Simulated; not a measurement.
Two structures of CH₆BNO, singlet, reached by relaxing down either side of one saddle point (PBE0-D4/def2-TZVP). Energies are electronic, without zero-point energy. Basis: def2-TZVPP and def2-QZVPP; cores frozen in the correlated methods. Extrapolation: Hartree–Fock as exp(−7.88 √X), correlation as X^−2.97. First:

```csv
atom,x (Å),y (Å),z (Å)
B1,-0.9872,0.5858,-0.1902
N2,0.3413,0.1439,-0.1168
C3,0.7782,-1.0942,0.4822
O4,-1.3697,1.7689,-0.7659
H5,-0.6482,2.2896,-1.1257
H6,-1.8557,-0.0976,0.2726
H7,1.0893,0.7021,-0.4988
H8,1.4612,-0.9250,1.3212
H9,1.2827,-1.7434,-0.2410
H10,-0.0918,-1.6300,0.8623
```

Second:

```xyz
10
angstrom
B -1.1492 0.9798 0.1851
N 0.3707 0.3972 -0.2699
C 0.5736 -1.0152 0.0832
O -1.8990 1.2696 -0.7686
H 0.3597 0.5326 -1.2782
H -1.1900 0.9713 1.3948
H 1.1132 0.9720 0.1200
H 0.4714 -1.1237 1.1627
H 1.5537 -1.3779 -0.2290
H -0.2041 -1.6054 -0.4000
```

(1) Which bonds change from the first to the second?

(2) Give the saddle point's structure and its height above each. (An estimate is asked for; the value comes from the calculation.)

The T1 diagnostic stays at or below 0.016.

Results:

(1) CH₆BNO ([CH3][NH][BH][OH]) → CH₅N ([CH3][NH2]) + BHO ([BH][O]) (still joined by a long B–N bond); bonds formed: N2–H5; bonds broken: O4–H5; bonds weakened to dative contacts: B1–N2.

(2) The calculation gives: 198.7 kJ/mol above the first and 81.3 kJ/mol above the second (CCSD(T) at an estimated basis limit (MP2 extrapolated from triple and quadruple zeta, plus CCSD(T) − MP2 in triple zeta)).
B1  (-1.031, 0.964, 0.203)
N2  (0.376, 0.362, -0.134)
C3  (0.635, -1.053, 0.116)
O4  (-1.468, 1.266, -0.986)
H5  (-0.271, 0.747, -1.154)
H6  (-1.484, 1.056, 1.306)
H7  (1.165, 0.940, 0.133)
H8  (0.752, -1.263, 1.182)
H9  (1.534, -1.380, -0.409)
H10  (-0.208, -1.637, -0.258)
(Å)

Labels in which every atom is bracketed show which atoms are joined, not bond orders.

For scale, one of the runs: CCSD(T)/def2-TZVPP, 208 basis functions, launched by `dft run in.yaml --threads 4 --pin off --events-out ev --progress --plain --max-ram 9574MiB`. Time: 43 s of wall clock on 4 CPU threads of an Arm Neoverse V2; the host was shared. Peak host memory: 3 GiB.
